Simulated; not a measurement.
`[NH2][AlH][CH2][SiH3]` + HCl → `[SiH3][CH2][AlH][Cl]` + NH₃ at 600 K and 1 bar (ligand exchange at the Al–N bond).

Computed with an electronic-structure code on PBE0-D4/def2-TZVP structures; ΔE is electronic, products minus reactants. CCSD(T)/CBS is the MP2 limit (def2-TZVPP, def2-QZVPP) plus CCSD(T) − MP2 in def2-TZVPP, frozen cores. This one scheme is used for every species. Each species was taken in one conformer, which may not be the lowest.

```
                species  CCSD(T)/CBS energy (Eh)  H − E (kJ/mol)  S (J/(mol·K))
`[NH2][AlH][CH2][SiH3]`               -628.70725           290.6          469.8
                    HCl               -460.38127            35.4          207.2
 `[SiH3][CH2][AlH][Cl]`              -1032.60790           219.7          458.8
                    NH₃                -56.50880           112.4          219.5
```

H − E and S are ideal-gas, rigid-rotor, harmonic terms from PBE0-D4/def2-TZVP, for one conformer and one mirror image of each species. 1 Eh = 2625.50 kJ/mol, R = 8.31446 J/(mol·K).

Task: By hand: ΔE, ΔH, ΔS and ΔG.

Result: ΔE = (-1032.60790) + (-56.50880) − (-628.70725) − (-460.38127) = -0.02818 Eh = -74.0 kJ/mol. Δ(H − E) = 219.7 + 112.4 − 290.6 − 35.4 = 6.1, so ΔH = -67.9 kJ/mol. ΔS = 458.8 + 219.5 − 469.8 − 207.2 = 1.3 J/(mol·K). ΔG = -67.9 − 600 × (1.3)/1000 = -68.7 kJ/mol.

Task: By hand: the equilibrium constant, and the temperature at which ΔG would vanish if ΔH and ΔS stayed fixed.

Result: log₁₀ K = −ΔG/(RT ln 10) = 6.0. ΔH and −TΔS have one sign here, so there is no such temperature.

The number of gas molecules stays the same, so ΔS is small and ΔH decides. A doubt of 5 kJ/mol in ΔE shifts log₁₀ K by 0.4 here. Other conformers and mirror images would add mixing entropy, several J/(mol·K) or more a flexible species. Modes under 60 cm⁻¹, often nearly free rotors, make the harmonic entropy too high. These are equilibria of isolated gas molecules and say nothing of rates. Largest T1 diagnostic: 0.011 (customary marks: 0.02 for closed shells, 0.045 for open ones).

ΔS is within the doubt of such terms, so its sign, and with it that verdict, could turn.

Wall-clock times of runs on species here (2 to 12 atoms): PBE0-D4/def2-TZVPP single point (4 runs), 0.2 to 8.5 s each on 2 to 4 threads; CCSD(T)/def2-QZVPP single point (2 runs), 0.95 to 10 s each on 2 threads; MP2/def2-QZVPP single point (2 runs), 29 to 47 s each on 2 to 4 threads; CCSD(T)/def2-TZVPP single point (4 runs), 0.25 s to 6.2 min each on 2 to 4 threads; PBE0-D4/def2-TZVP relaxation (4 runs), 0.65 s to 1.9 min each on 2 to 4 threads; PBE0-D4/def2-TZVP vibrational analysis (4 runs), 1.5 s to 5.2 min each on 2 to 4 threads. They ran on various AMD EPYC and Intel Xeon processors (where recorded). Some hosts were shared, so the times are rough. The program was a development build.
